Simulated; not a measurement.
Values are calculated unless marked as measured or tabulated.
Task: All-electron atom: Fr2+ in [Xe] 4f14 5d10 6p5 7s2 (not the ground configuration). Level of theory: Dirac Kohn-Sham, BP86, spin-unpolarised, spherical densities, finite nucleus; open shells are shared between the two j in proportion to 2j + 1; Fermi nuclear charge, rms radius 5.6951 fm (a radial shooting solver on a logarithmic mesh with Libxc functionals). Some entries of the table are withheld. Estimate them.

| orbital | occ. | eigenvalue (hartree) | <r^2> (bohr^2) | <1/r> (bohr^-1) |
|---|---|---|---|---|
| 1s1/2 | 2 | -3716.856 | 0.0003058 | 111.3 |
| 2s1/2 | 2 | -680.1835 | 0.004545 | (1) |
| 2p1/2 | 2 | -655.1763 | 0.003164 | 27.79 |
| 2p3/2 | 4 | -548.2446 | 0.004337 | 21.37 |
| 3s1/2 | 2 | -168.5500 | 0.02939 | 10.17 |
| 3p1/2 | 2 | (2) | 0.02654 | 10.09 |
| 3p3/2 | 4 | (3) | 0.03276 | 8.399 |
| 3d3/2 | 4 | -114.1377 | (4) | (5) |
| 3d5/2 | 6 | -109.0818 | (6) | (7) |
| 4s1/2 | 2 | -41.56395 | 0.1385 | 4.345 |
| 4p1/2 | 2 | -36.47481 | 0.1391 | 4.237 |
| 4p3/2 | 4 | -30.33705 | 0.1683 | 3.655 |
| 4d3/2 | 4 | -22.07874 | 0.1710 | 3.467 |
| 4d5/2 | 6 | -20.93659 | 0.1806 | 3.341 |
| 4f5/2 | 6 | -10.14428 | 0.1838 | 3.044 |
| 4f7/2 | 8 | -9.86410 | 0.1890 | 2.997 |
| 5s1/2 | 2 | -9.14764 | 0.6293 | 1.875 |
| 5p1/2 | 2 | -7.27423 | 0.6979 | 1.761 |
| 5p3/2 | 4 | -5.95413 | 0.8494 | 1.549 |
| 5d3/2 | 4 | -3.23406 | 1.154 | 1.311 |
| 5d5/2 | 6 | -3.04800 | 1.225 | 1.266 |
| 6p1/2 | 1.66667 | -1.41792 | 3.974 | 0.6918 |
| 6p3/2 | 3.33333 | -1.19990 | 4.886 | 0.6145 |
| 7s1/2 | 2 | -0.57427 | 15.20 | 0.3449 |

Result: 
(1) 2s1/2 <1/r> (bohr^-1): 27.82
(2) 3p1/2 eigenvalue (hartree): -157.0936
(3) 3p3/2 eigenvalue (hartree): -132.8322
(4) 3d3/2 <r^2> (bohr^2): 0.02477
(5) 3d3/2 <1/r> (bohr^-1): 8.301
(6) 3d5/2 <r^2> (bohr^2): 0.02644
(7) 3d5/2 <1/r> (bohr^-1): 7.941

The calculation behind this took 0.17 s on one thread (processor not recorded).
